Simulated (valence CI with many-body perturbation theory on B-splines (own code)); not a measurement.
Values are calculated unless marked as measured or tabulated.
**Sensitivity of CI+MBPT for Ta⁴¹⁺**

Level of theory: relativistic CI+MBPT: four valence electrons over a frozen Dirac-Fock core [Ar] 3d10, radial functions for each j: 6 s, 6 p, 5 d, 3 f, 1 g, with the one-electron correlation potential Σ1, the two-electron term Σ2, the three-electron term Σ3, Breit, model QED; selected CI, second order for the rest, scaled by the run's own slope (own B-spline code, finite nucleus).

The last digits are not significant, and no measured levels were compared; by estimate large intervals hold to a few tenths of a per cent, small ones and those within an open d or f shell to about a per cent.

The reference run has the lowest level (4s^2 4p1/2^2) J=0 and an ionisation energy of 2054.78 eV. Its largest variational space holds 9989 state functions.

Levels are named by their leading jj configuration (3d3/2^4 stands for four electrons in 3d with j = 3/2), which in mixed levels can hold well under half, so a name can repeat and another be missing. Letters in brackets count levels of one name in rising energy.

Changed runs:
A. scale of Σ1 1 → 0; three-electron term on → off
B. QED terms on → off
C. size limit of the variational space 10000 → 3000
D. box radius (bohr) 2.7288 → 0.5 (bad on purpose)

Excitation energies of the reference run in cm⁻¹, and shifts in cm⁻¹:

```csv
Level,Reference,A,B,C
(4s^2 4p1/2 4p3/2) J=1,684208,-2104,-877,+0.5
(4s^2 4p1/2 4p3/2) J=2,718221,-2042,-874,-0.6
(4s^2 4p3/2^2) J=2,1428090,-4079,-1701,-0.4
(4s 4p1/2^2 4p3/2) J=2,1438730,-1424,+8547,-2.5
(4s^2 4p3/2^2) J=0,1501710,-3929,-1690,0
(4s 4p1/2^2 4p3/2) J=1,1554890,-1277,+8341,-1.6
(4s^2 4p1/2 4d3/2) J=2,1890830,-520,+1015,-3.8
(4s^2 4p1/2 4d3/2) J=1,2033940,-320,+1468,-3.0
(4s 4p1/2 4p3/2^2) J=2 [a],2045040,-2726,+4911,-2.2
(4s^2 4p1/2 4d5/2) J=3,2088360,-2001,+2808,-1.5
(4s^2 4p1/2 4d5/2) J=2,2175270,-1886,+3521,-3.7
(4s 4p1/2 4p3/2^2) J=3,2201980,-2516,+5242,-1.7
Ionisation energy (eV),2054.78,-1.68,-0.0023,0
```

Run D: It gave no result. The program said: "need at least one array to concatenate".

Cost: 5 timed runs behind this (1 unconverged or failed) lasted 11 to 23 s of wall time each (median 22 s), on one thread of Arm Neoverse V2. The hosts were shared with other jobs, which can slow a run.
